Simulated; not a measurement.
A made-up structure of C$_{2}$H$_{5}$OSi (charge +1), closed shell:

```json
{"atom": "C1", "x (Å)": "0.5923", "y (Å)": "1.7709", "z (Å)": "-0.5348"}
{"atom": "O2", "x (Å)": "-0.1445", "y (Å)": "0.8336", "z (Å)": "-0.1531"}
{"atom": "C3", "x (Å)": "0.2476", "y (Å)": "-0.4655", "z (Å)": "0.0465"}
{"atom": "Si4", "x (Å)": "-0.9358", "y (Å)": "-1.6164", "z (Å)": "0.5804"}
{"atom": "H5", "x (Å)": "1.6475", "y (Å)": "1.5984", "z (Å)": "-0.7420"}
{"atom": "H6", "x (Å)": "0.1124", "y (Å)": "2.7377", "z (Å)": "-0.6396"}
{"atom": "H7", "x (Å)": "-1.4909", "y (Å)": "-1.7622", "z (Å)": "1.8792"}
{"atom": "H8", "x (Å)": "-2.3251", "y (Å)": "-1.1934", "z (Å)": "0.8098"}
{"atom": "H9", "x (Å)": "-0.4905", "y (Å)": "-3.0004", "z (Å)": "0.7862"}
```

It is relaxed with PBE-D4/def2-SVP and then PBE0-D4/def2-TZVP. Atoms count as bonded within 1.22 times the sum of their covalent radii (H–H: 0.88 Å). The end point is not checked to be a true minimum.

(1) Does its bonding change? (A judgement: the text doesn't fix the answer.)

Answers

(1) By the calculation: No: no bond forms or breaks.

Where it ends: The first stage lowers the energy by 3.22 eV in 19 steps. It ends as C₂H₅OSi ([CH2][O][C][SiH3]), total charge +1:
| atom | x (Å) | y (Å) | z (Å) |
| --- | --- | --- | --- |
| C1 | 0.7100 | 1.7183 | -0.3679 |
| O2 | 0.1097 | 0.5934 | -0.3739 |
| C3 | -0.4472 | -0.4678 | -0.5014 |
| Si4 | -1.1617 | -1.6428 | 0.8574 |
| H5 | 1.7896 | 1.6836 | -0.3187 |
| H6 | 0.0814 | 2.5957 | -0.4316 |
| H7 | -0.9210 | -1.0221 | 2.1777 |
| H8 | -2.5714 | -1.6961 | 0.4221 |
| H9 | -0.3764 | -2.8593 | 0.5689 |

Labels in which every atom is bracketed show which atoms are joined, not bond orders.

For scale, one of the runs: PBE0-D4/def2-TZVP relaxation, 160 basis functions, launched by `dft run in.yaml --threads 2 --pin off --events-out ev --progress --plain --max-ram 4352MiB`. The run took about 110 s on 2 CPU threads of an Intel Xeon (shared host).
